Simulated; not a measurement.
Consider the cleavage of the Si–B bond: `C[SiH2]B(C)C` + `[SiH3][TeH]` → `C[SiH2][Te][SiH3]` + `CBC`.

Program: an electronic-structure code. Geometries: PBE0-D4/def2-TZVP. ΔE: electronic, gas phase. CCSD(T)/CBS adds triple-zeta CCSD(T) − MP2 to the extrapolated MP2 energy (def2 sets, frozen cores). DFT in def2-TZVPP. B3LYP here is the variant with VWN-RPA as its local correlation; programs differ in this. def2 core potentials past Kr. For Te outer-core shells are correlated without core-valence functions, which leaves a few kJ/mol of doubt a bond. Each species was taken in one conformer, which may not be the lowest.

```json
{"level": "PBE-D4", "ΔE (kJ/mol)": "-84.4", "difference from CCSD(T)/CBS": "9.6"}
{"level": "r2SCAN-D4", "ΔE (kJ/mol)": "-88.9", "difference from CCSD(T)/CBS": "5.1"}
{"level": "B3LYP-D4", "ΔE (kJ/mol)": "-89.0", "difference from CCSD(T)/CBS": "5.0"}
{"level": "ωB97M-V", "ΔE (kJ/mol)": "-91.3", "difference from CCSD(T)/CBS": "2.7"}
{"level": "B2PLYP", "ΔE (kJ/mol)": "-91.1", "difference from CCSD(T)/CBS": "2.9"}
{"level": "PBE0", "ΔE (kJ/mol)": "-87.3", "difference from CCSD(T)/CBS": "6.7"}
{"level": "B3LYP", "ΔE (kJ/mol)": "-85.2", "difference from CCSD(T)/CBS": "8.8"}
{"level": "HF/def2-TZVPP", "ΔE (kJ/mol)": "-94.6", "difference from CCSD(T)/CBS": "-0.6"}
{"level": "MP2/def2-TZVPP", "ΔE (kJ/mol)": "-102.2", "difference from CCSD(T)/CBS": "-8.2"}
{"level": "CCSD/def2-TZVPP", "ΔE (kJ/mol)": "-86.6", "difference from CCSD(T)/CBS": "7.4"}
{"level": "CCSD(T)/def2-TZVPP", "ΔE (kJ/mol)": "-87.1", "difference from CCSD(T)/CBS": "6.9"}
{"level": "HF/def2-QZVPP", "ΔE (kJ/mol)": "-94.9", "difference from CCSD(T)/CBS": "-0.9"}
{"level": "MP2/def2-QZVPP", "ΔE (kJ/mol)": "-106.2", "difference from CCSD(T)/CBS": "-12.2"}
{"level": "HF/CBS(def2)", "ΔE (kJ/mol)": "-95.0", "difference from CCSD(T)/CBS": "-1.0"}
{"level": "MP2/CBS(def2)", "ΔE (kJ/mol)": "-109.1", "difference from CCSD(T)/CBS": "-15.1"}
{"level": "CCSD/CBS(def2)", "ΔE (kJ/mol)": "-93.5", "difference from CCSD(T)/CBS": "0.5"}
{"level": "CCSD(T)/CBS", "ΔE (kJ/mol)": "-94.0", "difference from CCSD(T)/CBS": "0"}
```

Largest T1 diagnostic among the species: 0.011.

From PBE to PBE0 (25 % exact exchange), in def2-TZVPP and without D4, ΔE moves by −4.9 kJ/mol. The D4 term adds −3.8 kJ/mol with B3LYP and −1.9 kJ/mol with PBE0; it sums over pairs of atoms, weighted by their polarisabilities, and B3LYP, whose exchange is more repulsive, gets the larger term.

CCSD(T)/CBS has its own doubt, a few kJ/mol and more with outer-core shells, so smaller differences from it don't rank the levels.

Wall times of runs on species here (6 to 16 atoms): PBE-D4/def2-TZVPP single point (4 runs), 1.8 to 3 s each; r2SCAN-D4/def2-TZVPP single point (4 runs), 3.9 to 5.5 s each; B97M-V/def2-TZVPP single point (3 runs), 7.5 to 11 s each; wB97M-V/def2-TZVPP single point (4 runs), 9 to 14 s each; PBE0-D4/def2-TZVP relaxation (4 runs), 12 to 95 s each; CCSD(T)/def2-TZVPP single point (4 runs), 27 s to 16 min each. They ran on 2 to 4 threads of Arm Neoverse V2 (where recorded). Some hosts were shared, and the program was a development build.
